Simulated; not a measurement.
Species: Pu II. Configuration: [Rn] 5f(up 5.5, down 0.5) 7s(up 0.5, down 0.5) (fractional occupations, a model configuration). Calculated with a radial shooting solver on a logarithmic mesh with Libxc functionals: non-relativistic Kohn-Sham, PBE, spin-polarised, spherical densities, point nucleus; relativity is left out, which matters for an element this heavy.

Normalised radial functions P(r) = r R(r), r in bohr:

```
   r/bohr * 5f down (the largest magnitude, 0.949, reaches the edge; | marks zero)
 0.002684                             *
  0.00315                             *
 0.003697                             *
 0.004338                             *
 0.005132                             *
 0.006022                             *
 0.007067                             *
 0.008294                             *
 0.009733                             *
  0.01151                             *
  0.01351                             *
  0.01586                             *
  0.01861                             *
  0.02183                             *
  0.02583                             *
  0.03031                             *
  0.03557                             *
  0.04174                             |*
  0.04898                             |*
  0.05794                             |*
    0.068                             | *
   0.0798                             |  *
  0.09364                             |    *
   0.1099                             |     *
    0.129                             |       *
   0.1525                             |          *
    0.179                             |            *
   0.2101                             |             *
   0.2465                             |            *
   0.2893                             |          *
   0.3422                             |      *
   0.4016                             |*
   0.4713                       *     |
   0.5531               *             |
    0.649         *                   |
   0.7678    *                        |
    0.901  *                          |
    1.057   *                         |
    1.241     *                       |
    1.456        *                    |
    1.722            *                |
    2.021                *            |
    2.372                    *        |
    2.784                       *     |
    3.267                         *   |
    3.833                           * |
    4.535                            *|
    5.321                            *|
    6.245                             *
    7.328                             *
      8.6                             *
    10.17                             *
    11.94                             *
    14.01                             *
```

5f down: eigenvalue -12.133 eV, 1 radial node at r = 0.410 bohr, <r> = 1.28 bohr, 90 % of the charge inside 2.06 bohr.

Cost: the calculation behind this took 0.27 s (wall time) on one thread (processor not recorded).
